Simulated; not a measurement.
# Nudged elastic band run: H₆OSSi₃

Input file:

```yaml
crystal:
  periodic: [false, false, false]
  atoms:
    - { symbol: O, position_ang: [-1.800407, 1.917895, 0.694089] }
    - { symbol: Si, position_ang: [-0.300432, 1.347083, 0.248871] }
    - { symbol: Si, position_ang: [0.409984, -0.762456, 1.049218] }
    - { symbol: Si, position_ang: [0.778183, -1.154068, -1.244822] }
    - { symbol: S, position_ang: [-0.236213, 0.690016, -1.840381] }
    - { symbol: H, position_ang: [-2.550719, 1.32139, 0.579828] }
    - { symbol: H, position_ang: [0.605413, 2.498347, 0.491001] }
    - { symbol: H, position_ang: [1.559357, -0.858969, 1.996593] }
    - { symbol: H, position_ang: [-0.732521, -1.572745, 1.572398] }
    - { symbol: H, position_ang: [0.122218, -2.340604, -1.866087] }
    - { symbol: H, position_ang: [2.210636, -1.142888, -1.660107] }
basis:
  gaussian: { orbitals: def2-SVP }
hamiltonian:
  xc: b3lyp
  dispersion: d4
neb:
  order_check: false
  images: 5
  f_tol: 0.05
  max_iterations: 60
  final_atoms:
    - { symbol: O, position_ang: [-1.7452047, 1.8868953, 1.29972049] }
    - { symbol: Si, position_ang: [-0.09901759, 1.703494, 1.02031797] }
    - { symbol: Si, position_ang: [0.09106764, -0.7823636, 1.16249225] }
    - { symbol: Si, position_ang: [0.91350034, -0.89408652, -1.02678897] }
    - { symbol: S, position_ang: [-0.30544219, 0.82945338, -1.75683918] }
    - { symbol: H, position_ang: [-2.32095005, 1.11812988, 1.39476569] }
    - { symbol: H, position_ang: [0.70041341, 1.55274031, -2.30241061] }
    - { symbol: H, position_ang: [1.01004946, -1.43487908, 2.14710425] }
    - { symbol: H, position_ang: [-1.21208935, -1.53247825, 1.17055779] }
    - { symbol: H, position_ang: [0.69966059, -2.05213926, -1.94216407] }
    - { symbol: H, position_ang: [2.33351144, -0.45176516, -1.1461546] }
  initial_path:
    images:
      - { positions_ang: [[-1.800407, 1.917895, 0.694089], [-0.300432, 1.347083, 0.248871], [0.409984, -0.762456, 1.049218], [0.778183, -1.154068, -1.244822], [-0.236213, 0.690016, -1.840381], [-2.550719, 1.32139, 0.579828], [0.605413, 2.498347, 0.491001], [1.559357, -0.858969, 1.996593], [-0.732521, -1.572745, 1.572398], [0.122218, -2.340604, -1.866087], [2.210636, -1.142888, -1.660107]] }
      - { positions_ang: [[-1.66732309, 1.88330707, 0.84369439], [-0.23075557, 1.28649531, 0.33378027], [0.35235191, -0.83598182, 1.06072176], [0.82223263, -1.09133914, -1.19751056], [-0.35643728, 0.65580051, -1.73087192], [-2.42681332, 1.54308962, 0.55548574], [0.40906501, 2.33621648, 0.02060085], [1.51872258, -0.98213741, 2.01171211], [-0.80546434, -1.63952017, 1.53603275], [0.24414233, -2.2944872, -1.85524887], [2.20577814, -0.91844225, -1.55779552]] }
      - { positions_ang: [[-1.53423917, 1.84871913, 0.99329978], [-0.16107915, 1.22590763, 0.41868953], [0.29471981, -0.90950763, 1.07222552], [0.86628225, -1.02861029, -1.15019911], [-0.47666157, 0.62158501, -1.62136284], [-2.30290764, 1.76478924, 0.53114347], [0.21271703, 2.17408596, -0.4497993], [1.47808816, -1.10530582, 2.02683122], [-0.87840768, -1.70629534, 1.4996675], [0.36606666, -2.2483704, -1.84441073], [2.20092028, -0.6939965, -1.45548404]] }
      - { positions_ang: [[-1.40115526, 1.8141312, 1.14290516], [-0.09140272, 1.16531994, 0.5035988], [0.23708772, -0.98303345, 1.08372929], [0.91033188, -0.96588143, -1.10288767], [-0.59688585, 0.58736952, -1.51185376], [-2.17900195, 1.98648886, 0.50680121], [0.01636904, 2.01195543, -0.92019945], [1.43745375, -1.22847423, 2.04195033], [-0.95135102, -1.77307051, 1.46330225], [0.487991, -2.20225359, -1.8335726], [2.19606242, -0.46955074, -1.35317256]] }
      - { positions_ang: [[-1.5158384, 1.8383859, 1.19517694], [-0.09394101, 1.34471129, 0.67583852], [0.18841436, -0.9161435, 1.10998361], [0.91138803, -0.94194979, -1.07752144], [-0.49973796, 0.66806414, -1.59351557], [-2.22631799, 1.69703586, 0.80278937], [0.24438383, 1.85888372, -1.3809365], [1.29498565, -1.29727584, 2.07700163], [-1.03826379, -1.69287309, 1.36572076], [0.55854753, -2.15221548, -1.86976976], [2.24187876, -0.46362221, -1.28416657]] }
      - { positions_ang: [[-1.63052155, 1.8626406, 1.24744871], [-0.0964793, 1.52410265, 0.84807824], [0.139741, -0.84925355, 1.13623793], [0.91244419, -0.91801815, -1.05215521], [-0.40259007, 0.74875876, -1.67517737], [-2.27363402, 1.40758287, 1.09877753], [0.47239862, 1.70581201, -1.84167355], [1.15251755, -1.36607746, 2.11205294], [-1.12517657, -1.61267567, 1.26813927], [0.62910406, -2.10217737, -1.90596691], [2.2876951, -0.45769368, -1.21516058]] }
      - { positions_ang: [[-1.7452047, 1.8868953, 1.29972049], [-0.09901759, 1.703494, 1.02031797], [0.09106764, -0.7823636, 1.16249225], [0.91350034, -0.89408652, -1.02678897], [-0.30544219, 0.82945338, -1.75683918], [-2.32095005, 1.11812988, 1.39476569], [0.70041341, 1.55274031, -2.30241061], [1.01004946, -1.43487908, 2.14710425], [-1.21208935, -1.53247825, 1.17055779], [0.69966059, -2.05213926, -1.94216407], [2.33351144, -0.45176516, -1.1461546]] }
```

Run as:

```bash
$ dft run input.yaml --threads 2 --pin off --max-ram 3072MiB --backend cpu --events-out ev --progress --plain --runs-dir out
```

Output, in part (warnings, iteration lines, the closing report on the highest movable image, with atoms numbered from 0):

```
NEB end point (image 0): max|allowed force component| = 6.380e-3 eV/Å (the criterion of neb.relax_end_points is 1.000e-2)
NEB end point (image 6): max|allowed force component| = 1.932e-2 eV/Å (the criterion of neb.relax_end_points is 1.000e-2)
NEB iter   1: max|band force component| = 1.231e1 eV/Å  barrier→ = 4.2445 eV  barrier← = 2.4496 eV  Δτ_max = 0.2000 Å  (182 SCF iters)
NEB iter   2: max|band force component| = 1.716e0 eV/Å  barrier→ = 2.7302 eV  barrier← = 0.9353 eV  Δτ_max = 0.2000 Å  (144 SCF iters)
NEB iter   3: max|band force component| = 1.533e0 eV/Å  barrier→ = 2.3177 eV  barrier← = 0.5228 eV  Δτ_max = 0.1972 Å  (144 SCF iters)
NEB iter   4: max|band force component| = 1.921e0 eV/Å  barrier→ = 2.3001 eV  barrier← = 0.5052 eV  Δτ_max = 0.1041 Å  (142 SCF iters)
NEB iter   5: max|band force component| = 5.690e-1 eV/Å  barrier→ = 2.2417 eV  barrier← = 0.4468 eV  Δτ_max = 0.1952 Å  (140 SCF iters)
NEB iter   6: max|band force component| = 7.227e-1 eV/Å  barrier→ = 2.1797 eV  barrier← = 0.3848 eV  Δτ_max = 0.0996 Å  (138 SCF iters)
NEB iter   7: max|band force component| = 1.164e0 eV/Å  barrier→ = 2.2984 eV  barrier← = 0.5035 eV  Δτ_max = 0.0519 Å  (135 SCF iters)
NEB iter   8: max|band force component| = 5.264e-1 eV/Å  barrier→ = 2.1685 eV  barrier← = 0.3736 eV  Δτ_max = 0.0992 Å  (125 SCF iters)
NEB iter   9: max|band force component| = 3.800e-1 eV/Å  barrier→ = 2.1296 eV  barrier← = 0.3347 eV  CI = image 4  Δτ_max = 0.1006 Å  (128 SCF iters)
NEB iter  10: max|band force component| = 7.970e-1 eV/Å  barrier→ = 2.1861 eV  barrier← = 0.3912 eV  CI = image 4  Δτ_max = 0.0501 Å  (134 SCF iters)
NEB iter  11: max|band force component| = 7.143e-1 eV/Å  barrier→ = 2.1914 eV  barrier← = 0.3965 eV  CI = image 4  Δτ_max = 0.0994 Å  (124 SCF iters)
NEB iter  12: max|band force component| = 7.690e-1 eV/Å  barrier→ = 2.2165 eV  barrier← = 0.4216 eV  CI = image 4  Δτ_max = 0.1977 Å  (131 SCF iters)
NEB iter  13: max|band force component| = 5.555e-1 eV/Å  barrier→ = 2.3015 eV  barrier← = 0.5066 eV  CI = image 4  Δτ_max = 0.1975 Å  (134 SCF iters)
NEB iter  14: max|band force component| = 5.243e-1 eV/Å  barrier→ = 2.3458 eV  barrier← = 0.5509 eV  CI = image 4  Δτ_max = 0.1313 Å  (134 SCF iters)
NEB iter  15: max|band force component| = 7.458e-1 eV/Å  barrier→ = 2.4195 eV  barrier← = 0.6246 eV  CI = image 4  Δτ_max = 0.0663 Å  (131 SCF iters)
NEB iter  16: max|band force component| = 6.079e-1 eV/Å  barrier→ = 2.4256 eV  barrier← = 0.6307 eV  CI = image 4  Δτ_max = 0.1316 Å  (127 SCF iters)
NEB iter  17: max|band force component| = 4.341e-1 eV/Å  barrier→ = 2.3822 eV  barrier← = 0.5873 eV  CI = image 4  Δτ_max = 0.0895 Å  (128 SCF iters)
NEB iter  18: max|band force component| = 1.876e-1 eV/Å  barrier→ = 2.3646 eV  barrier← = 0.5697 eV  CI = image 4  Δτ_max = 0.2000 Å  (125 SCF iters)
NEB iter  19: max|band force component| = 1.343e0 eV/Å  barrier→ = 2.3606 eV  barrier← = 0.5657 eV  CI = image 4  Δτ_max = 0.0989 Å  (126 SCF iters)
NEB iter  20: max|band force component| = 3.954e-1 eV/Å  barrier→ = 2.3567 eV  barrier← = 0.5618 eV  CI = image 4  Δτ_max = 0.1947 Å  (124 SCF iters)
NEB iter  21: max|band force component| = 2.472e-1 eV/Å  barrier→ = 2.3563 eV  barrier← = 0.5614 eV  CI = image 4  Δτ_max = 0.2000 Å  (120 SCF iters)
NEB iter  22: max|band force component| = 9.747e-1 eV/Å  barrier→ = 2.3559 eV  barrier← = 0.5610 eV  CI = image 4  Δτ_max = 0.0974 Å  (121 SCF iters)
NEB iter  23: max|band force component| = 6.137e-1 eV/Å  barrier→ = 2.3558 eV  barrier← = 0.5609 eV  CI = image 4  Δτ_max = 0.1991 Å  (120 SCF iters)
NEB iter  24: max|band force component| = 3.533e-1 eV/Å  barrier→ = 2.3558 eV  barrier← = 0.5609 eV  CI = image 4  Δτ_max = 0.1834 Å  (113 SCF iters)
NEB iter  25: max|band force component| = 1.808e-1 eV/Å  barrier→ = 2.3558 eV  barrier← = 0.5609 eV  CI = image 4  Δτ_max = 0.0690 Å  (105 SCF iters)
NEB iter  26: max|band force component| = 2.265e-1 eV/Å  barrier→ = 2.3558 eV  barrier← = 0.5609 eV  CI = image 4  Δτ_max = 0.0342 Å  (100 SCF iters)
NEB iter  27: max|band force component| = 1.951e-1 eV/Å  barrier→ = 2.3558 eV  barrier← = 0.5609 eV  CI = image 4  Δτ_max = 0.0175 Å  (101 SCF iters)
NEB iter  28: max|band force component| = 8.643e-2 eV/Å  barrier→ = 2.3558 eV  barrier← = 0.5609 eV  CI = image 4  Δτ_max = 0.0350 Å  (101 SCF iters)
NEB iter  29: max|band force component| = 1.973e-1 eV/Å  barrier→ = 2.3558 eV  barrier← = 0.5609 eV  CI = image 4  Δτ_max = 0.0175 Å  (103 SCF iters)
NEB iter  30: max|band force component| = 3.696e-2 eV/Å  barrier→ = 2.3558 eV  barrier← = 0.5609 eV  CI = image 4  Δτ_max = 0.0000 Å  (233 SCF iters)
Total energy: -36603.06628228 eV, -1345.1378754244 hartree
Atom 0 at    -1.617627     2.053212     1.125857 Å, force     0.000275    -0.000423    -0.000183 eV/Å
Atom 1 at    -0.112793     1.540073     0.629158 Å, force     0.000340    -0.000439    -0.000562 eV/Å
Atom 2 at     0.234359    -0.801510     0.999005 Å, force     0.000384    -0.000072    -0.001044 eV/Å
Atom 3 at     0.923141    -1.008670    -1.226006 Å, force    -0.000451    -0.000215     0.001862 eV/Å
Atom 4 at    -0.420919     0.556438    -1.912725 Å, force    -0.000104    -0.000168    -0.000009 eV/Å
Atom 5 at    -2.255273     1.390501     1.424469 Å, force    -0.000839     0.000263     0.000214 eV/Å
Atom 6 at     0.272470     1.784615    -0.937728 Å, force     0.000346     0.000064     0.000174 eV/Å
Atom 7 at     1.116073    -1.173913     2.146180 Å, force     0.000026    -0.000104     0.000121 eV/Å
Atom 8 at    -1.094611    -1.472278     1.148963 Å, force    -0.000114     0.000302     0.000235 eV/Å
Atom 9 at     0.660156    -2.275688    -1.966446 Å, force    -0.000019     0.000432    -0.000301 eV/Å
Atom 10 at     2.360523    -0.649779    -1.410126 Å, force     0.000155     0.000361    -0.000507 eV/Å
Dipole moment:     0.010246    -0.260945     0.399776 e Å
```

It converged. Neighbouring images differ by up to 1.4 eV, so the band resolves the path poorly. A vibrational analysis at the climbing image gives one clearly imaginary mode, 889i cm⁻¹: a first-order saddle point. The orbitals stay closed-shell, which can raise the energy where a bond breaks towards radicals; this wasn't checked here.

Final band (atoms are numbered from 1 in the order of the input):

| image | path coordinate (Å) | energy (eV) | Si2–S5 (Å) | Si2–H7 (Å) | S5–H7 (Å) |
| --- | --- | --- | --- | --- | --- |
| 0 | 0.00 | 0.00 | 2.19 | 1.48 | 3.07 |
| 1 | 0.74 | 0.02 | 2.19 | 1.48 | 3.06 |
| 2 | 1.48 | 0.10 | 2.20 | 1.48 | 2.96 |
| 3 | 2.22 | 1.00 | 2.34 | 1.46 | 2.38 |
| 4 | 2.97 | 2.36 | 2.74 | 1.63 | 1.71 |
| 5 | 3.88 | 1.91 | 3.17 | 2.60 | 1.36 |
| 6 | 4.79 | 1.79 | 2.92 | 3.42 | 1.35 |

Time of the run: 9.1 min on 2 threads of Arm Neoverse V1, with other jobs on the host, peak memory 0.29 GiB.
